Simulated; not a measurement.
Input file:

```yaml
crystal:
  periodic: [false, false, false]
  atoms:
    - { symbol: Ga, position_ang: [0.0, 0.0, 0.0] }
    - { symbol: "N", position_ang: [1.3882, 0.0, 1.6155] }
    - { symbol: H, position_ang: [0.5112, -0.2713, 2.1455] }
    - { symbol: H, position_ang: [2.2651, 0.2713, 2.1455] }
    - { symbol: H, position_ang: [1.7585, 0.0, 0.2012] }
    - { symbol: H, position_ang: [-1.3596, 0.0, -0.785] }
basis:
  gaussian: { orbitals: def2-SVP }
hamiltonian:
  xc: pbe0
relax:
  f_tol: 0.15
  max_steps: 25
  restrain:
    - { distance: [1, 4], at: 2.26, k: 30.0 }
    - { distance: [0, 1], at: 1.93, k: 30.0 }
    - { distance: [0, 4], at: 1.57, k: 30.0 }
output:
  orbitals: {}
```

Command:

```bash
$ dft run input.yaml --threads 1 --pin off --max-ram 2048MiB --backend cpu --events-out ev --progress --plain --runs-dir out
```

Hardware: 1 thread of Arm Neoverse V1 (shared host).

Problem. Roughly how long does this run take, and how much memory?

Solution. 17 s, with a peak of 0.12 GiB, for 8 ionic steps.
